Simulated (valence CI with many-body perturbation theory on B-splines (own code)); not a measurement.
**Which ion has this spectrum?**

A relativistic CI+MBPT calculation for an atom or ion with 42 electrons gives these levels (eV):

```csv
J,Parity,E,g
4,even,0.00,1.20
2,even,5.25,1.22
0,even,18.74,
3,even,124.35,1.30
4,even,124.57,1.19
1,even,127.66,1.19
5,even,130.10,1.13
6,even,130.46,1.09
2,even,134.70,1.01
3,even,135.89,1.07
0,even,140.74,
1,even,145.10,1.30
4,even,145.47,1.05
3,even,146.01,1.05
```

The energies are calculated, and their last digits are not significant.

Q: Which is it?
A. Db63+
B. Bh65+
C. Mt67+
D. Hs66+

A: D. Hs66+, ground level (4d3/2^4 4d5/2^2) J=4.

The run behind this needed 15 min (wall time) on one thread of Intel Xeon at 2.3 GHz. The host was shared with other jobs, which can slow a run.
